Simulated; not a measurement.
C₂H₇InO⁺, that is InMe2(OH) with one electron fewer. The state is a doublet with charge 1. Geometry PBE-D4/def2-SVP, that of the neutral singlet; atoms count from 1.

Cartesian coordinates in Å:
```
In 0.023 0.020 0.263
C -1.384 -1.626 0.130
H -2.093 -1.492 -0.708
H -1.936 -1.689 1.087
H -0.822 -2.569 -0.023
C 1.051 1.323 -1.150
H 1.689 0.712 -1.818
H 1.680 2.061 -0.617
H 0.303 1.858 -1.769
O 0.420 0.342 2.241
H 1.068 1.061 2.364
```

In the def2 sets In takes a core potential; there is no spin–orbit coupling.

(1) Estimate the Mulliken populations from the PBE0/def2-TZVP orbitals of the program.

(2) Where does the spin sit?

(3) And the Mayer bond orders between heavy atoms (over 0.3)?

Answers

(1) 
```tsv
atom	charge (e)	spin (α − β)
In1	0.89	0.02
C2	-0.52	0.28
H3	0.20	-0.01
H4	0.22	0.01
H5	0.20	0.00
C6	-0.44	0.52
H7	0.22	0.00
H8	0.22	0.00
H9	0.22	0.00
O10	-0.56	0.17
H11	0.34	0.00
```
Mulliken values depend strongly on the basis.

(2) Summed by element: In 0.02, C 0.80, H 0.00, O 0.17, of 1 unpaired in all. Largest on single atoms: C6 0.52, C2 0.28, O10 0.17.

(3) In1–C2 0.83 (2.17 Å); In1–C6 0.70 (2.18 Å); In1–O10 0.98 (2.04 Å).
